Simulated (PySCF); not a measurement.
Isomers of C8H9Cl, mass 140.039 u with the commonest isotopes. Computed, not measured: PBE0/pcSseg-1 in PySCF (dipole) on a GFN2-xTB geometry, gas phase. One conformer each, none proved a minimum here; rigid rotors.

Question: Order these by rotational constant A, largest first.
A. `[CH3:1]/[CH:2]=[CH:3]\[CH:4]=[CH:5]\[C:6]#[C:7][CH2:8][Cl:9]` with C2–C3–C4–C5 180°
B. `[CH2:1]=[C:2]1[CH:3]=[C:4]([CH3:5])[C:6]([CH2:7][Cl:8])=[CH:9]1` with C4–C6–C7–Cl8 -76°
C. `[CH:1]#[C:2][CH2:3]/[CH:4]=[CH:5]\[C:6]([CH3:7])=[CH:8]/[Cl:9]` with C2–C3–C4–C5 -93°, C4–C5–C6–C7 22°
D. `[Cl:1][CH2:2][C:3]1=[CH:4][C:5]2([CH:6]=[CH:7]1)[CH2:8][CH2:9]2` with Cl1–C2–C3–C4 102°
E. `[CH:1]#[C:2][C@:3]1([CH2:4][Cl:5])[CH:6]=[CH:7][CH2:8][CH2:9]1` with C2–C3–C4–Cl5 60°, C2–C3–C6–C7 -131°, C6–C7–C8–C9 11°, C7–C8–C9–C3 -17°, C2–C3–C9–C8 137°
F. `[CH:1]#[C:2][C:3]([Cl:4])=[C:5]1[CH2:6][CH2:7][CH2:8][CH2:9]1` with C3–C5–C6–C7 171°, C5–C6–C7–C8 30°, C6–C7–C8–C9 -39°, C7–C8–C9–C5 33°

Answer: A (6546 MHz), D (3764 MHz), C (3486 MHz), B (2501 MHz), F (2172 MHz), E (2015 MHz).

Question: Order these by rotational constant C, smallest first.
A. `[CH:1]#[C:2][C@:3]1([CH2:4][Cl:5])[CH:6]=[CH:7][CH2:8][CH2:9]1` with C2–C3–C4–Cl5 60°, C2–C3–C6–C7 -131°, C6–C7–C8–C9 11°, C7–C8–C9–C3 -17°, C2–C3–C9–C8 137°
B. `[Cl:1][CH2:2][C:3]1=[CH:4][C:5]2([CH:6]=[CH:7]1)[CH2:8][CH2:9]2` with Cl1–C2–C3–C4 102°
C. `[CH:1]#[C:2][C:3]([Cl:4])=[C:5]1[CH2:6][CH2:7][CH2:8][CH2:9]1` with C3–C5–C6–C7 171°, C5–C6–C7–C8 30°, C6–C7–C8–C9 -39°, C7–C8–C9–C5 33°
D. `[CH2:1]=[C:2]1[CH:3]=[C:4]([CH3:5])[C:6]([CH2:7][Cl:8])=[CH:9]1` with C4–C6–C7–Cl8 -76°
E. `[CH3:1]/[CH:2]=[CH:3]\[CH:4]=[CH:5]\[C:6]#[C:7][CH2:8][Cl:9]` with C2–C3–C4–C5 180°
F. `[CH:1]#[C:2][CH2:3]/[CH:4]=[CH:5]\[C:6]([CH3:7])=[CH:8]/[Cl:9]` with C2–C3–C4–C5 -93°, C4–C5–C6–C7 22°

Answer: E (314.2 MHz), F (543.6 MHz), B (671.5 MHz), C (699.5 MHz), D (720.7 MHz), A (881.4 MHz).

Question: Order these by out-of-plane moment Σ m c² = (Ia + Ib − Ic)/2, largest first.
A. `[CH:1]#[C:2][C@:3]1([CH2:4][Cl:5])[CH:6]=[CH:7][CH2:8][CH2:9]1` with C2–C3–C4–Cl5 60°, C2–C3–C6–C7 -131°, C6–C7–C8–C9 11°, C7–C8–C9–C3 -17°, C2–C3–C9–C8 137°
B. `[CH3:1][CH2:2][c:3]1[cH:4][cH:5][cH:6][c:7]([Cl:8])[cH:9]1` with C1–C2–C3–C4 -89° (1-chloro-3-ethylbenzene)
C. `[CH:1]#[C:2][C:3]([Cl:4])=[C:5]1[CH2:6][CH2:7][CH2:8][CH2:9]1` with C3–C5–C6–C7 171°, C5–C6–C7–C8 30°, C6–C7–C8–C9 -39°, C7–C8–C9–C5 33°
D. `[CH2:1]=[C:2]1[CH:3]=[C:4]([CH3:5])[C:6]([CH2:7][Cl:8])=[CH:9]1` with C4–C6–C7–Cl8 -76°
E. `[Cl:1][CH2:2][C:3]1=[CH:4][C:5]2([CH:6]=[CH:7]1)[CH2:8][CH2:9]2` with Cl1–C2–C3–C4 102°
F. `[CH3:1]/[CH:2]=[CH:3]\[CH:4]=[CH:5]\[C:6]#[C:7][CH2:8][Cl:9]` with C2–C3–C4–C5 180°
G. `[CH:1]#[C:2][CH2:3]/[CH:4]=[CH:5]\[C:6]([CH3:7])=[CH:8]/[Cl:9]` with C2–C3–C4–C5 -93°, C4–C5–C6–C7 22°

Answer: A (67.43 u·Å²), E (51.19 u·Å²), D (34.14 u·Å²), G (29.71 u·Å²), B (21.12 u·Å²), C (9.12 u·Å²), F (3.17 u·Å²).

```csv
SMILES,point group,Ia (u·Å²),Ib (u·Å²),Ic (u·Å²),κ,μa (D),μb (D),μc (D)
C=C1C=C(C)C(CCl)=C1,C1,202.08,567.39,701.19,-0.81,1.73,0.12,1.29
C#CC/C=C\C(C)=C/Cl,C1,144.97,844.11,929.67,-0.96,1.26,0.78,0.58
ClCC1=CC2(C=C1)CC2,C1,134.26,720.73,752.60,-0.98,2.73,0.22,1.23
C#C[C@]1(CCl)C=CCC1,C1,250.75,457.48,573.36,-0.61,2.21,0.27,0.68
C#CC(Cl)=C1CCCC1,C1,232.69,508.01,722.46,-0.60,2.13,1.09,0.05
C/C=C\C=C\C#CCCl,Cs,77.20,1537.69,1608.55,-1.00,2.71,1.59,0.00
CCc1cccc(Cl)c1,C1,202.41,583.74,743.91,-0.79,1.99,0.64,0.01
```

Time and hardware: 7 timed runs behind this (PBE0/pcSseg-1 NMR shielding; inputs of 18 atoms) needed 31 s to 1.7 min of wall time each (median 36 s), on one thread of Arm Neoverse N1 or Intel Xeon at 2.7 GHz (where recorded). Some hosts were shared, so the times are rough.
